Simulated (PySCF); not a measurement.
# Static response to an electric field

Species: [RuCp(CO)2(C2H2)]+, C9H7O2Ru (charge +1 and singlet state).
Cartesian coordinates in Å at the PBE0-D3(BJ)/def2-SVP level; atoms count from 1:
```xyz
19
C9H7O2Ru angstrom
Ru     0.0794    0.2184   -0.4060
C      0.3300   -1.1873    1.3306
C     -0.9905   -0.6305    1.3809
C     -0.8704    0.7737    1.5350
C      0.5258    1.1058    1.5510
C      1.2586   -0.1218    1.4567
H      0.5752   -2.2445    1.2349
H     -1.9225   -1.1920    1.3229
H     -1.6961    1.4804    1.6239
H      0.9501    2.0990    1.6946
H      2.3447   -0.2190    1.4740
C      1.6445    0.5428   -1.4220
O      2.6044    0.7362   -1.9952
C     -0.7500    1.6585   -1.3151
O     -1.2573    2.5397   -1.8185
C     -0.0900   -1.5175   -1.7879
C     -1.2212   -0.9993   -1.7345
H      0.6938   -2.2014   -2.0893
H     -2.2713   -0.8476   -1.9515
```

Level: CAM-B3LYP/def2-SVPD (PySCF), static field, nuclei fixed, core orbitals frozen in the response. The polarisability tensor in these axes (au):

```
x   117.08  -1.96  -1.31
y    -1.96 114.52  -3.84
z    -1.31  -3.84 132.83
```

Q: Give the principal values, the mean and the anisotropy Δα = √{½[(α1 − α2)² + (α2 − α3)² + (α1 − α3)²]}.

A: Principal values 112.66, 118.11 and 133.65 au; mean 121.47 au = 18.00 Å³ = 20.03 × 10⁻⁴⁰ C²·m²/J; Δα = 18.87 au (16 % of the mean).

Q: Give the principal axes and the span of the nuclei along them.

A: Largest value along (-0.06, -0.19, 0.98), where the nuclei span 3.87 Å; middle along (0.89, -0.45, -0.04), 4.38 Å; least along (0.45, 0.87, 0.20), 4.72 Å. The strongest response doesn't lie along the longest of the three spans.

Q: Rayleigh depolarisation ratio (linearly polarised light, static tensor)?

A: ρ = 3Δα²/(45ᾱ² + 4Δα²) = 1067.8/(664019 + 1423.7) = 0.0016.

Q: In TDDFT the mean static polarisability is Σ f/ω² over all singlet excitations (ω in hartree). How much of it do the 10 lowest give? Their energies (eV) and oscillator strengths: 4.03, 0.0009; 4.46, 0.0000; 4.82, 0.0001; 5.15, 0.0202; 5.16, 0.0103; 5.18, 0.0051; 5.48, 0.0001; 5.64, 0.0001; 5.67, 0.0008; 5.82, 0.0224.

A: They add up to 1.55 au, 1.3 % of the 121.47 au; the largest single term is 0.56 au, from the state at 5.15 eV. Terms in order: 0.04, 0.00, 0.00, 0.56, 0.29, 0.14, 0.00, 0.00, 0.02, 0.49 au. Higher excitations give the rest. The strengths listed sum to 0.060.

Geometry: PBE0-D3(BJ)/def2-SVP; no solvent, vibrations or thermal averaging. Atoms past krypton carry effective core potentials; spin–orbit coupling is left out.

The run behind these numbers computed excited states as well. On one thread, Intel Xeon at 2.70 GHz (x86_64), shared host, this took 4.5 min of wall time (grids of density and orbitals included) and 2.0 GiB of memory at its peak.
